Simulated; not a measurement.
Consider the formal hydrolysis of a C–B bond: `FC(F)(F)B(Cl)Cl` + H₂O → `OC(F)(F)F` + `ClBCl`.

Gas-phase electronic energies from the program, PBE0-D4/def2-TZVP geometries. CBS: MP2 limit from def2 TZ/QZ plus the TZ coupled-cluster correction, frozen cores. This one scheme is used for every species. DFT in def2-TZVPP. Each species was taken in one conformer, which may not be the lowest.

Is it downhill or uphill in electronic energy at CCSD(T)/CBS, and by how much? (An estimate is asked.)

The calculation gave: Nearly level: ΔE = -0.2 kJ/mol.

What do these levels give: r2SCAN-D4, ωB97M-V, PBE-QIDH, r2SCAN, BHLYP, LC-ωPBE, RPA@PBE/def2-TZVPP, MP2/def2-SVP, HF/def2-QZVPP, SCS-MP2/def2-QZVPP, MP2/CBS(def2), CCSD/CBS(def2)? (Best estimate.)

Computed: r2SCAN-D4 -8.6, ωB97M-V -7.5, PBE-QIDH -13.5, r2SCAN -10.1, BHLYP -19.5, LC-ωPBE -12.2, RPA@PBE/def2-TZVPP -5.5, MP2/def2-SVP -28.5, HF/def2-QZVPP -36.1, SCS-MP2/def2-QZVPP -3.4, MP2/CBS(def2) 3.2, CCSD/CBS(def2) -3.5 kJ/mol.

Largest T1 diagnostic among the species: 0.013.

From PBE to PBE0 (25 % exact exchange), in def2-TZVPP and without D4, ΔE moves by −8.3 kJ/mol. In def2-TZVPP, CCSD(T) changes the Hartree–Fock value by +29.3 kJ/mol (the triples alone add +3.3 kJ/mol) and MP2 changes it by +32.7 kJ/mol. The D4 term adds +8.5 kJ/mol with B3LYP and +4.8 kJ/mol with PBE0; it sums over pairs of atoms, weighted by their polarisabilities, and B3LYP, whose exchange is more repulsive, gets the larger term.

B3LYP here is the variant with VWN-RPA as its local correlation; programs differ in this.

Wall times of runs on species here (3 to 7 atoms): PBE0-D4/def2-TZVPP single point (4 runs), 0.2 to 3.7 s each; r2SCAN-D4/def2-TZVPP single point (4 runs), 0.45 to 5.5 s each; PBE0-D4/def2-TZVP relaxation (4 runs), 0.8 to 32 s each; PBE0-D4/def2-TZVP vibrational analysis (4 runs), 0.8 s to 2.5 min each. They ran on 2 to 4 threads of AMD EPYC 7R13 or Arm Neoverse V1 (where recorded). Some hosts were shared, and the program was a development build.
